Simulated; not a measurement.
Computed with an electronic-structure code on PBE0-D4/def2-TZVP structures; ΔE is electronic, products minus reactants. CCSD(T)/CBS adds triple-zeta CCSD(T) − MP2 to the extrapolated MP2 energy (def2 sets, frozen cores). Functionals use def2-TZVPP. B3LYP here is the variant with VWN-RPA as its local correlation; programs differ in this. def2 core potentials past Kr. For Sn outer-core shells are correlated without core-valence functions, which leaves a few kJ/mol of doubt a bond. One conformer a species, not always the lowest.

Consider the cleavage of the B–Sn bond: `O[BH][SnH2][F]` + CH₃NH₂ → `CNBO` + `[F][SnH3]`.

Is it downhill or uphill in electronic energy at CCSD(T)/CBS, and by how much? (An estimate is asked.)

The calculation gave: Downhill: ΔE = -112.6 kJ/mol.

What do these levels give: LDA (SPW92), r2SCANh-D4, r2SCAN0-D4, CAM-B3LYP-D4, PBE, revPBE, BLYP, PBE0, B3LYP, HF/def2-TZVPP, HF/def2-QZVPP, SCS-MP2/def2-QZVPP? (Best estimate.)

The program gave: LDA (SPW92) -116.1, r2SCANh-D4 -118.7, r2SCAN0-D4 -121.6, CAM-B3LYP-D4 -125.2, PBE -108.6, revPBE -107.1, BLYP -112.9, PBE0 -116.5, B3LYP -119.7, HF/def2-TZVPP -141.5, HF/def2-QZVPP -141.9, SCS-MP2/def2-QZVPP -118.9 kJ/mol.

Largest T1 diagnostic among the species: 0.015.

At CCSD(T), def2-SVP lies −14.6 kJ/mol from the extrapolated value and def2-TZVPP −5.1 kJ/mol. From PBE to PBE0 (25 % exact exchange), in def2-TZVPP and without D4, ΔE moves by −8.0 kJ/mol.

Wall times of runs on species here (5 to 10 atoms): PBE0-D4/def2-TZVPP single point (4 runs), 0.85 to 3 s each; B3LYP-D4/def2-TZVPP single point (4 runs), 1.2 to 4.3 s each; PBE0-D4/def2-TZVP relaxation (4 runs), 4.4 to 36 s each; PBE0-D4/def2-TZVP vibrational analysis (4 runs), 22 s to 1.9 min each. They ran on 2 threads of AMD EPYC 7B13 or AMD EPYC 9B45 (where recorded). Some hosts were shared with other jobs. The program was a development build.
